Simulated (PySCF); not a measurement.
# Finite-field polarisability of Sn⁻ (tin, charge -1)

[Kr] 4d10 5s2 5p3, high-spin 4S determinant. All numbers are calculated (PySCF 2.14, the spin-free X2C one-electron Hamiltonian (Gaussian nucleus), in aug-cc-pwCVTZ-DK3 (10s9p7d4f1g, 109 functions)). Frozen: [Kr] 4d10. Energy changes in a uniform field (μhartree):

```tsv
axis	F (au)	HF	MP2	CCSD	CCSD(T)
x	0.0011	-96.268	-95.439	-96.949	-97.707
x	0.0022	-385.855	-382.382	-388.481	-391.502
```

Question: Derive α along x at CCSD(T) from the two fields.

Answer: With ΔE = −αF²/2 − γF⁴/24, α = −(16 ΔE(F) − ΔE(2F))/(6F²) = 161.4 bohr³.

Question: And the mean polarisability at each level?

Answer: HF 159.0, MP2 157.7, CCSD 160.2, CCSD(T) 161.4 bohr³.

The polarisability of an anion needs two sets of diffuse s and p functions; this basis lacks them, so these values show the method and not the converged property.
